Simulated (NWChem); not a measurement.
|  | SMILES | formula | geometry optimised at |
|---|---|---|---|
| A | [OH][Al]([OH])[Br] | AlH2O2Br | B3LYP/6-31G* (spherical d) |
| B | [OH][GeH]([OH])[SiH3] | GeSiH6O2 | PBE0/def2-SVP |
| C | C[SiH](N)O | CH7NOSi | B3LYP/6-31G* (spherical d) |
| D | F[Se]I | SeIF | PBE-D3(BJ)/def2-SVP |

Task: Rank by dipole moment, lowest first, as NWChem gives it at BLYP/def2-SVP; def2 core potentials past Kr. Flexible species stand in one conformer each, which need not be the lowest.

Result: B (0.37 D), A (0.86 D), D (1.53 D), C (2.23 D)
